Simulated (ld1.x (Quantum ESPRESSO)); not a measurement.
# Np (Z = 93): RRKJ pseudisation with LDA (PZ), scalar-relativistic reference atom.

The input file (ld1.x (Quantum ESPRESSO) 7.5):

```
&input
   title='Np', zed=93., rel=1, dft='PZ', iswitch=3,
   config='[Rn] 5f4 6d1.5 7s1.5 7p0',
   nld=4, rlderiv=3.50, eminld=-6.0, emaxld=5.0, deld=0.02
 /
 &inputp
   pseudotype=2, tm=.false., rho0=0.001, lloc=-1, rcloc=2.95,
   nlcc=.true., new_core_ps=.true., rcore=0.55,
   file_pseudopw='Np.UPF', file_wfcaegen='ae.wfc', file_wfcncgen='nc.wfc', file_beta='beta', file_chi='chi'
 /
4
6S  1  0   2.00   0.00  2.25  2.25  0.0
6P  2  1   6.00   0.00  3.10  3.10  0.0
6D  3  2   1.50   0.00  3.20  3.20  0.0
5F  4  3   4.00   0.00  1.15  1.15  0.0
 &test
   configts(1)='5f4 6s2 6p6 6d1.5 7s1.5 7p0'
 /
```

Command:

```bash
ld1.x < Np.in > Np.out
```

Output (shortened: banner, matrices, multipoles, cross overlaps and the repeated all-electron block are left out):

```
[... start of the log left out ...]

       r > 0.55 : true rho core
      Core charge pseudized with two Bessel functions
      Integrated core pseudo-charge :  44.06

      Wfc   6S  rcut= 2.265  Estimated cut-off energy=       10.85 Ry
      Using 4 Bessel functions for this wfc, rho(0) = 0.001
      This function has    0 nodes for 0 < r <    2.265

      Wfc   6P  rcut= 3.134  Estimated cut-off energy=       19.03 Ry
      This function has    0 nodes for 0 < r <    3.134

      Wfc   6D  rcut= 3.214  Estimated cut-off energy=       22.52 Ry
      This function has    0 nodes for 0 < r <    3.214

      Wfc   5F  rcut= 1.153  Estimated cut-off energy=      220.10 Ry
      This function has    0 nodes for 0 < r <    1.153

       Warning: n=2, l=0 expected 1 nodes, found 2
       Setting wfc to zero for this iteration
       (This warning will only be printed once per wavefunction)

     ------------------- End of pseudopotential generation -------------------

     Computing logarithmic derivative in   3.48570
     Message from routine compute phi:
     negative determinant

      ld=  -0.110736 f2ae -0.152897 faenor  0.469871

 %%%%%%%%%%%%%%%%%%%%%%%%%%%%%%%%%%%%%%%%%%%%%%%%%%%%%%%%%%%%%%%%%%%%%%%%%%%%%%
     Error in routine run_pseudo (1):
     Errors in PS-KS equation
 %%%%%%%%%%%%%%%%%%%%%%%%%%%%%%%%%%%%%%%%%%%%%%%%%%%%%%%%%%%%%%%%%%%%%%%%%%%%%%

     stopping ...
```

The run stopped because the pseudo-atom solver did not find the valence states with the expected number of nodes, which is the usual sign of a ghost state.

The run took about 0.43 s on one core of a shared server CPU.
